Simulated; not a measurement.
Ionisation ladder of radon, from Rn to Rn12+. Each ion is in the ground configuration listed by NIST, and IE = E(next ion) - E(this ion). Calculated with a radial shooting solver on a logarithmic mesh with Libxc functionals: scalar-relativistic Kohn-Sham, PBEsol, spin-polarised, spherical densities, point nucleus; open shells are filled with parallel spins first (spin-orbit coupling, left out, can overturn this in heavy ions).

[
 {"species": "Rn", "configuration": "[Rn]", "E (hartree)": "-23550.5436", "IE, Delta-SCF (eV)": "11.621", "<r> HOMO (bohr)": "2.47", "IE, NIST (eV)": "10.749", "kind": "exp.", "error (eV)": "+0.873"},
 {"species": "Rn+", "configuration": "[Hg] 6p5", "E (hartree)": "-23550.1165", "IE, Delta-SCF (eV)": "19.846", "<r> HOMO (bohr)": "2.35", "IE, NIST (eV)": "19.0", "kind": "theory", "error (eV)": "+0.856"},
 {"species": "Rn2+", "configuration": "[Hg] 6p4", "E (hartree)": "-23549.3872", "IE, Delta-SCF (eV)": "28.546", "<r> HOMO (bohr)": "2.25", "IE, NIST (eV)": "29", "kind": "semi-emp.", "error (eV)": "-0.854"},
 {"species": "Rn3+", "configuration": "[Hg] 6p3", "E (hartree)": "-23548.3381", "IE, Delta-SCF (eV)": "40.622", "<r> HOMO (bohr)": "2.15", "IE, NIST (eV)": "37", "kind": "theory", "error (eV)": "+3.722"},
 {"species": "Rn4+", "configuration": "[Hg] 6p2", "E (hartree)": "-23546.8453", "IE, Delta-SCF (eV)": "50.739", "<r> HOMO (bohr)": "2.08", "IE, NIST (eV)": "53", "kind": "theory", "error (eV)": "-2.161"},
 {"species": "Rn5+", "configuration": "[Hg] 6p1", "E (hartree)": "-23544.9807", "IE, Delta-SCF (eV)": "61.036", "<r> HOMO (bohr)": "2.02", "IE, NIST (eV)": "64", "kind": "theory", "error (eV)": "-2.964"},
 {"species": "Rn6+", "configuration": "[Hg]", "E (hartree)": "-23542.7376", "IE, Delta-SCF (eV)": "91.452", "<r> HOMO (bohr)": "1.68", "IE, NIST (eV)": "88", "kind": "theory", "error (eV)": "+3.452"},
 {"species": "Rn7+", "configuration": "[Xe] 4f14 5d10 6s1", "E (hartree)": "-23539.3768", "IE, Delta-SCF (eV)": "105.46", "<r> HOMO (bohr)": "1.64", "IE, NIST (eV)": "102", "kind": "theory", "error (eV)": "+3.5"},
 {"species": "Rn8+", "configuration": "[Xe] 4f14 5d10", "E (hartree)": "-23535.5011", "IE, Delta-SCF (eV)": "156.66", "<r> HOMO (bohr)": "1.04", "IE, NIST (eV)": "154", "kind": "theory", "error (eV)": "+2.7"},
 {"species": "Rn9+", "configuration": "[Xe] 4f14 5d9", "E (hartree)": "-23529.7441", "IE, Delta-SCF (eV)": "177.15", "<r> HOMO (bohr)": "1.02", "IE, NIST (eV)": "174", "kind": "theory", "error (eV)": "+3.2"},
 {"species": "Rn10+", "configuration": "[Xe] 4f14 5d8", "E (hartree)": "-23523.2340", "IE, Delta-SCF (eV)": "198.12", "<r> HOMO (bohr)": "1.00", "IE, NIST (eV)": "195", "kind": "theory", "error (eV)": "+3.1"},
 {"species": "Rn11+", "configuration": "[Xe] 4f14 5d7", "E (hartree)": "-23515.9534", "IE, Delta-SCF (eV)": "219.49", "<r> HOMO (bohr)": "0.985", "IE, NIST (eV)": "218", "kind": "theory", "error (eV)": "+1.5"},
 {"species": "Rn12+", "configuration": "[Xe] 4f14 5d6", "E (hartree)": "-23507.8871", "IE, Delta-SCF (eV)": "241.22", "<r> HOMO (bohr)": "0.970", "IE, NIST (eV)": "240", "kind": "theory", "error (eV)": "+1.2"}
]

Reference values: NIST Atomic Spectra Database (exp. = measured, semi-emp. = semi-empirical, theory = theoretical value adopted there). Errors are taken from the NIST values before rounding. The ionisation energy per charge of the ion left behind rises most, in proportion, at Rn8+ ([Xe] 4f14 5d10), from 13.183 to 17.406 eV. Open shells are spherical and high-spin; term and fine-structure splittings are not resolved. Spin-orbit splitting is averaged out at the scalar-relativistic level.

Run times: 14 timed runs behind this needed 0.27 to 2.9 s of wall time each (median 0.3 s), on one thread (processor not recorded).
